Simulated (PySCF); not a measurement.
Molecule: `InChI=1S/CH3FO2Si/c2-5-4-1-3/h1H,5H2`.

Molfile (atoms numbered from 1):
```
CH3FO2Si
     RDKit          3D

  8  7  0  0  0  0  0  0  0  0999 V2000
    1.4434   -1.0421   -0.5296 O   0  0  0  0  0  0  0  0  0  0  0  0
    1.4898    0.0851   -0.1171 C   0  0  0  0  0  0  0  0  0  0  0  0
    0.4130    0.7790    0.2317 O   0  0  0  0  0  0  0  0  0  0  0  0
   -1.0821   -0.0404    0.0827 Si  0  0  0  0  0  4  0  0  0  0  0  0
   -2.1382    1.0592    0.6099 F   0  0  0  0  0  0  0  0  0  0  0  0
    2.4221    0.6704    0.0157 H   0  0  0  0  0  0  0  0  0  0  0  0
   -1.1231   -1.2044    0.9931 H   0  0  0  0  0  0  0  0  0  0  0  0
   -1.3698   -0.3259   -1.3388 H   0  0  0  0  0  0  0  0  0  0  0  0
  1  2  2  0
  2  3  1  0
  3  4  1  0
  4  5  1  0
  2  6  1  0
  4  7  1  0
  4  8  1  0
M  END
```

Spin–spin couplings on one PBE0-D3(BJ)/def2-SVP geometry, PySCF, gas phase, non-relativistic, equivalent pairs averaged; isotopes 29Si, 1H, 13C, 19F, 17O; basis pcJ-1.

Question: How do the couplings (Hz) change with the functional? Times are CPU seconds on shared hosts with different chips, so compare them loosely.

Answer: 
```tsv
functional	functions	1J(Si4,H7)	1J(C2,H6)	1J(Si4,F5)	1J(C2,O3)	1J(O1,C2)	1J(O3,Si4)	2J(F5,H7)	core-s
HF	169	-347.7	274.4	192.3	19.3	-5.1	3.9	74.8	25
LDA	169	-257.0	185.6	478.3	38.9	33.7	-35.3	39.5	12
PBE	169	-279.1	214.3	468.4	38.8	32.7	-34.2	46.0	19
KT2	169	-313.9	233.4	457.7	43.1	39.3	-33.4	46.7	20
B3LYP	169	-311.3	233.6	419.0	34.5	28.0	-27.4	54.5	24
PBE0	169	-289.0	221.6	400.9	34.2	27.9	-25.3	51.2	45
B97-2	169	-298.4	213.4	385.7	32.4	27.0	-22.2	48.5	47
BHandHLYP	169	-326.3	248.7	338.7	28.5	19.9	-16.8	63.7	46
CAM-B3LYP	169	-308.7	232.5	394.6	32.7	27.1	-23.5	54.6	64
```

Hardware for the timed runs behind this: one thread of Arm Neoverse N1 or Arm Neoverse V1. The machines were shared with other jobs.
